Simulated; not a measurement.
Problem. Species: the hassium ion Hs4+. Configuration: [Xe] 4f14 5d10 5f14 6p6 6d6 (not the ground configuration). Calculated with a radial shooting solver on a logarithmic mesh with Libxc functionals: non-relativistic Kohn-Sham, LDA (Slater exchange, Perdew-Wang correlation), spin-polarised, spherical densities, point nucleus; open shells are filled with parallel spins first (spin-orbit coupling, left out, can overturn this in heavy ions); relativity is left out, which matters for an element this heavy. Some entries of the table are withheld. Estimate them.

orbital,occ.,eigenvalue (hartree),<1/r> (bohr^-1),<r> (bohr)
1s up,1,-5149.628,107.4,0.01399
1s down,1,-5149.628,107.4,0.01399
2s up,1,-924.3275,25.64,0.05821
2s down,1,-924.3210,25.64,0.05821
2p up,3,-899.3049,25.70,0.04898
2p down,3,-899.2994,25.70,0.04898
3s up,1,-247.0099,10.24,0.1432
3s down,1,-247.0067,10.24,0.1432
3p up,3,-234.2795,10.22,0.1352
3p down,3,-234.2765,10.22,0.1352
3d up,5,-210.4041,10.19,0.1164
3d down,5,-210.3998,10.19,0.1164
4s up,1,-69.22333,4.786,0.2973
4s down,1,-69.21851,4.786,0.2973
4p up,3,-63.00807,4.722,0.2943
4p down,3,-63.00304,4.722,0.2943
4d up,5,-51.30815,4.596,0.2858
4d down,5,-51.30248,4.596,0.2858
4f up,7,-34.83288,4.412,0.2647
4f down,7,-34.82758,4.412,0.2647
5s up,1,-17.48096,2.340,0.5867
5s down,1,-17.47067,2.340,0.5866
5p up,3,-14.81724,2.257,0.6024
5p down,3,-14.80663,2.257,0.6023
5d up,5,-9.99893,2.074,0.6415
5d down,5,-9.98668,2.075,0.6411
6s up,0,-4.01370,1.044,1.246
5f up,7,-3.95333,1.707,0.7583
6s down,0,-3.93852,1.050,1.240
5f down,7,-3.93215,1.712,0.7551
6p up,3,-3.16156,0.9553,1.351
6p down,3,-3.07928,0.9610,1.346
6d up,5,-1.82600,0.7575,1.677
6d down,1,-1.73709,0.7561,1.685
7p up,0,-1.08045,0.4276,2.959
7p down,0,-1.04117,0.4154,3.028
6f up,0,-0.72621,0.4216,(1)
7d up,0,-0.71702,0.3357,3.806
7d down,0,-0.69692,0.3262,3.906
6f down,0,-0.67857,0.3947,(2)

Solution. 
(1) 6f up <r> (bohr): 2.917
(2) 6f down <r> (bohr): 3.097

Run time: the run behind this took 0.25 s of wall time on one thread (processor not recorded).
